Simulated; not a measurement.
Effect of the nuclear size on neutral francium, [Rn] 7s1. Calculated with a radial shooting solver on a logarithmic mesh with Libxc functionals: Dirac Kohn-Sham, LDA (Slater exchange, Perdew-Wang correlation), spin-unpolarised, spherical densities, finite nucleus; Fermi nuclear charge, rms radius 5.6951 fm. The rms radius is varied about that value; shifts are against it.

| rms radius (fm) | total energy shift (eV) | density at nucleus (e/bohr^3) | 1s1/2 shift (meV) | 2s1/2 shift (meV) | 5p1/2 shift (meV) | 6s1/2 shift (meV) | 6p1/2 shift (meV) | 7s1/2 shift (meV) | 7p1/2 (empty) shift (meV) |
|---|---|---|---|---|---|---|---|---|---|
| 4.5618 | -80.9 | 4.544e+06 | -31800 | -5080 | 0.283 | -10.8 | 1.12 | -0.561 | 0.377 |
| 5.1256 | -41.8 | 4.288e+06 | -16400 | -2620 | 0.141 | -5.59 | 0.580 | -0.290 | 0.195 |
| 5.6951 | 0 | 4.069e+06 | 0.000 | 0.000 | 0.000 | 0.000 | 0.000 | 0.000 | 0.000 |
| 5.9172 | 16.9 | 3.993e+06 | 6640 | 1060 | -0.054 | 2.26 | -0.234 | 0.117 | -0.079 |
| 6.9025 | 95.7 | 3.698e+06 | 37600 | 6010 | -0.289 | 12.8 | -1.32 | 0.663 | -0.445 |

Slopes of the eigenvalues against <r^2> in GHz/fm^2, as finite differences over the two radii next to the reference (eigenvalue slopes, not the field-shift constants of lines): 1s1/2 638000, 2s1/2 102000, 5p1/2 -5.42, 6s1/2 217, 6p1/2 -22.5, 7s1/2 11.3, 7p1/2 (empty) -7.56.

Cost: 5 timed runs behind this took 0.21 s of wall time each, on one thread (processor not recorded).
